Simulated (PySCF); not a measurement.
Se, charge +1, quartet; BLYP/6-311G** in PySCF.

This input is right and runs as meant.

Here is a job for PySCF.
```python
from pyscf import gto, scf, dft

mol = gto.Mole()
mol.atom = '''
    Se    0.000000    0.000000    0.000000
'''
mol.basis = '6-311g**'
mol.charge = 1
mol.spin = 3
mol.verbose = 5
mol.build()

mf = dft.UKS(mol)
mf.xc = 'blyp'
mf.kernel()
```

It converges to -2401.13969 Eh.

Edit:
```diff
 mf.xc = 'blyp'
+mf.max_cycles = 200
+mf.conv_tol = 1e-2
 mf.kernel()
```

What does the program do after this edit?

mf.max_cycles is no attribute (max_cycle is), and conv_tol is loose. The run ends without an error and gives nearly the same energy, 14.5 µEh from the correct input's -2401.13969 Eh.

Edit:
```diff
 mf.xc = 'blyp'
+mf.max_cycle = 4
 mf.kernel()
```

Predict the outcome of the edited job.

max_cycle is too small for the SCF. The run doesn't converge: `SCF not converged.`.

Edit:
```diff
-mf = dft.UKS(mol)
+mf = dft.RKS(mol)
 mf.xc = 'blyp'
```

What does the program do after this edit?

A restricted method was typed for an open shell. The run ends without an error, but with the result of another method (restricted open-shell): -2401.13937 Eh against -2401.13969 Eh for the correct input (0.199 kcal/mol).

Edit:
```diff
 mol.charge = 1
-mol.spin = 3
 mol.build()
```

What does the program do after this edit?

spin was left out for an open shell. The program stops before any SCF cycle: `RuntimeError: Electron number 33 and spin 0 are not consistent`.
